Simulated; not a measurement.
Reactions of CH4BFO (`BOCF`).

Gas-phase electronic energies from the program, PBE0-D4/def2-TZVP geometries. CBS: MP2 limit from def2 TZ/QZ plus the TZ coupled-cluster correction, frozen cores. This one scheme is used for every species. Functionals use def2-TZVPP. B3LYP here is the variant with VWN-RPA as its local correlation; programs differ in this. For Se outer-core shells are correlated without core-valence functions, which leaves a few kJ/mol of doubt a bond. Scalar relativity is left out up to krypton. Each species was taken in one conformer, which may not be the lowest.

| reaction | PBE-D4 (kcal/mol) | B3LYP-D4 (kcal/mol) | ωB97X-V (kcal/mol) |
| --- | --- | --- | --- |
| `BOCF` + NH₃ → `BOCN` + H–F | -3.8 | -2.6 | -2.3 |
| `BOCF` + `COCO` → `BCOCO` + `OCF` | 30.1 | 32.1 | 31.3 |
| `BOCF` + `C#C[SiH2]O` → `BO[SiH2]C#C` + `OCF` | -0.1 | -0.6 | -0.3 |
| `BOCF` + H₂O → `BOCO` + H–F | -0.6 | 0.0 | 0.1 |
| `BOCF` + `CC(C)C` → `BC(C)(C)C` + `OCF` | 33.6 | 35.9 | 34.7 |
| `BOCF` + `O[SiH2][SeH]` → `FCO[SiH2][SeH]` + `BO` | -2.0 | -2.1 | -1.9 |

(1) Give the CCSD(T)/CBS values in the same order. (An estimate is asked.)

Largest T1 diagnostic: 0.014, for `BO`.

Answers

(1) The program gave: -4.4, 31.9, -0.3, -0.9, 34.4, -1.6 kcal/mol.

Wall times of runs on species here (2 to 16 atoms): PBE-D4/def2-TZVPP single point (16 runs), 0.2 to 3.5 s each; PBE0-D4/def2-TZVP vibrational analysis (13 runs), 0.8 s to 4.4 min each. They ran on 2 to 4 threads of various AMD EPYC, Arm Neoverse and Intel Xeon processors (where recorded). Some hosts were shared with other jobs. The program was a development build.
